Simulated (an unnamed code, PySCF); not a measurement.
Gas-phase reaction R1 → P1, each structure at its B3LYP-D3(BJ)/def2-TZVP stationary point, reached from a drawn start; harmonic modes at that level show minima.
R1, CH3O (SMILES C[O]) (charge 0, multiplicity 2):
```xyz
5

C     -0.0385    -0.0395     0.0000
O     -0.0290     1.3230     0.0000
H      1.0283    -0.3400     0.0000
H     -0.4804    -0.4718     0.9088
H     -0.4804    -0.4718    -0.9088
```
P1, CH3O (SMILES [CH2]O) (charge 0, multiplicity 2):
```xyz
5

C     -0.450     0.016     0.077
O      0.793    -0.544     0.032
H     -1.248    -0.683    -0.115
H     -0.559     1.072    -0.136
H      1.464     0.138     0.141
```

P less R. No zero-point or thermal terms; open shells are unrestricted.

Frozen-core correlation throughout. CBS: X⁻³ extrapolation of the correlation energy, Hartree–Fock from the larger set.

Programs: unnamed code (Gaussian orbitals); PySCF for the D3/D4 terms. Each number belongs to the level named beside it.

```tsv
level	reaction energy (kcal/mol)
B97M-V/def2-TZVPPD	-5.25
B3LYP/def2-TZVPPD	-7.17
PBE0-D3(BJ)/def2-TZVPPD	-7.72
BHLYP/def2-TZVPPD	-4.94
CAM-B3LYP-D3(BJ)/def2-TZVPPD	-8.12
B2PLYP-D4/def2-TZVPPD	-8.89
MP2/CBS(aug-cc-pVTZ, aug-cc-pVQZ)	-15.19
CCSD/aug-cc-pVQZ	-8.45
CCSD(T)/CBS(aug-cc-pVTZ, aug-cc-pVQZ)	[?]
```

### Question
Some entries are withheld; supply them.

### Answer

- CCSD(T)/CBS(aug-cc-pVTZ, aug-cc-pVQZ), reaction energy (kcal/mol): -9.74

The unnamed code is a program for electronic structure.
